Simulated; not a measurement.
Q: Valence configurations of Sg IV (all share [Rn]). All-electron calculation, scalar-relativistic Kohn-Sham, SCAN, spin-polarised, spherical densities, finite nucleus; open shells are filled with parallel spins first (spin-orbit coupling, left out, can overturn this in heavy ions); meta-GGA in the generalised Kohn-Sham scheme; Fermi nuclear charge, rms radius 5.97 fm (estimated from 0.836 A^(1/3) + 0.57 fm). Program: a radial shooting solver on a logarithmic mesh with Libxc functionals. Order these by energy: 5f13 6d2 7s1 7p1; 5f14 6d2 7p1; 5f14 6d1 7p2; 5f13 6d3 7s1; 5f13.5 6d3.5; 5f13 6d3 7p1; 5f13 6d4; 5f14 6d3.

A: From the lowest, in eV above it: 5f14 6d3 0.000; 5f14 6d2 7p1 10.605; 5f13.5 6d3.5 14.113; 5f14 6d1 7p2 21.978; 5f13 6d4 29.080; 5f13 6d3 7s1 29.417; 5f13 6d3 7p1 40.961; 5f13 6d2 7s1 7p1 41.864. NIST lists [Rn] 5f14 6d3 as the ground configuration; this level of theory agrees among the configurations tried. The energies are those of spherical high-spin densities, not of single terms. No valid solution was reached for [Rn] 5f14 6d1 7s2; [Rn] 5f14 6d0.5 7s2 7p0.5.

Run times: 10 timed runs behind this (2 unconverged or failed) lasted 0.33 to 0.74 s of wall time each (median 0.34 s), on one thread (processor not recorded).
